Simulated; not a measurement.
Reaction (ligand exchange at the Sn–Cl bond): `C[O][Sn][Cl]` + NH₃ → `C[O][Sn][NH2]` + HCl

Gas-phase electronic energies from the program, PBE0-D4/def2-TZVP geometries. CCSD(T)/CBS is the MP2 limit (def2-TZVPP, def2-QZVPP) plus CCSD(T) − MP2 in def2-TZVPP, frozen cores. This one scheme is used for every species. Functionals use def2-TZVPP. HSE06 is defined as in plane-wave codes. Elements past krypton have def2 core potentials. For Sn outer-core shells are correlated without core-valence functions, which leaves a few kJ/mol of doubt a bond. Each species was taken in one conformer, which may not be the lowest.

```csv
level,ΔE (kcal/mol)
PBE0-D4,26.4
HSE06-D4,26.5
PBE-QIDH,25.7
revPBE,26.9
HSE06,26.7
CAM-B3LYP,25.5
LC-ωPBE,24.7
MP2/def2-SVP,24.5
```

Question: What does CCSD(T)/CBS give? (Best estimate.)

Answer: The calculation gave: +25.2 kcal/mol. The listed levels differ from it by 1.2, 1.3, 0.5, 1.7, 1.5, 0.3, -0.5, -0.7 kcal/mol.

Question: What do rigid-rotor, harmonic-oscillator terms from PBE0-D4/def2-TZVP frequencies (298.15 K, 1 bar) make of the CCSD(T)/CBS value? (An estimate is asked.)

Answer: The calculation gave: ΔZPE = -2.5 kcal/mol, ΔH = +22.7 kcal/mol, ΔS = -8 J/(mol·K), ΔG = +23.3 kcal/mol.

Largest T1 diagnostic among the species: 0.017.

Leaving LDA and LC-ωPBE aside and taking each functional with its dispersion term where it has one, the values, not all of them listed here, spread over 2.0 kcal/mol, from ωB97X-V to B97M-V. LDA lies −2.3 kcal/mol from PBE without D4. At CCSD(T), def2-SVP lies −0.7 kcal/mol from the extrapolated value and def2-TZVPP −1.5 kcal/mol.

CCSD(T)/CBS has its own doubt, a few kJ/mol and more with outer-core shells, so smaller differences from it don't rank the levels.

Wall-clock times of runs on species here (2 to 9 atoms): PBE0-D4/def2-TZVPP single point (4 runs), 0.2 to 3.9 s each; B97M-V/def2-TZVPP single point (4 runs), 0.7 to 11 s each; PBE0-D4/def2-TZVP relaxation (4 runs), 0.65 to 44 s each; PBE0-D4/def2-TZVP vibrational analysis (4 runs), 1.5 s to 2.9 min each. They ran on 2 to 4 threads of AMD EPYC 7R13 or Intel Xeon Platinum 8259CL (where recorded). Some hosts were shared with other jobs. The program was a development build.
